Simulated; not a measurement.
WC6O6⁻, that is W(CO)6 with one electron more. The state is a doublet with charge -1. Geometry r2SCAN-D4/def2-SVP, that of the neutral singlet; atoms count from 1.

```csv
atom,x (Å),y (Å),z (Å)
W1,0.000,0.000,0.000
C2,1.911,0.802,-0.077
O3,2.970,1.245,-0.121
C4,-1.912,-0.802,0.078
O5,-2.970,-1.247,0.122
C6,-0.501,1.338,1.505
O7,-0.780,2.078,2.337
C8,0.500,-1.337,-1.505
O9,0.777,-2.078,-2.338
C10,0.632,-1.367,1.426
O11,0.983,-2.125,2.215
C12,-0.631,1.368,-1.426
O13,-0.979,2.126,-2.216
```

In the def2 sets W takes a core potential; there is no spin–orbit coupling. The highest occupied level of the charge -1 doublet lies above zero (up to 1.05 eV). By energy differences its removal costs 0.53 eV (vertical, to the charge 0 singlet, at PBE0-D4/def2-TZVP); self-interaction error and the lack of diffuse functions both raise the level.

(1) Estimate the Mulliken populations from the PBE0/def2-TZVP orbitals of the program.

(2) Where does the spin sit?

(3) And the Mayer bond orders between bonded heavy atoms (over 0.3)?

Answers

(1) 
| atom | charge (e) | spin (α − β) | d electrons |
| --- | --- | --- | --- |
| W1 | -0.22 | 0.24 | 4.69 |
| C2 | 0.04 | 0.08 | – |
| O3 | -0.17 | 0.04 | – |
| C4 | 0.04 | 0.08 | – |
| O5 | -0.17 | 0.04 | – |
| C6 | 0.04 | 0.08 | – |
| O7 | -0.17 | 0.04 | – |
| C8 | 0.04 | 0.08 | – |
| O9 | -0.17 | 0.04 | – |
| C10 | 0.04 | 0.09 | – |
| O11 | -0.17 | 0.04 | – |
| C12 | 0.04 | 0.09 | – |
| O13 | -0.17 | 0.04 | – |
Mulliken values and Mayer orders depend strongly on the basis.

(2) Summed by element: W 0.24, C 0.50, O 0.26, of 1 unpaired in all. Largest on single atoms: W1 0.24, C10 0.09, C12 0.09.

(3) W1–C2 1.02 (2.07 Å); W1–C4 1.02 (2.07 Å); W1–C6 1.01 (2.07 Å); W1–C8 1.01 (2.07 Å); W1–C10 1.02 (2.07 Å); W1–C12 1.02 (2.07 Å); C2–O3 2.17 (1.15 Å); C4–O5 2.17 (1.15 Å); C6–O7 2.17 (1.15 Å); C8–O9 2.17 (1.15 Å); C10–O11 2.17 (1.15 Å); C12–O13 2.17 (1.15 Å).
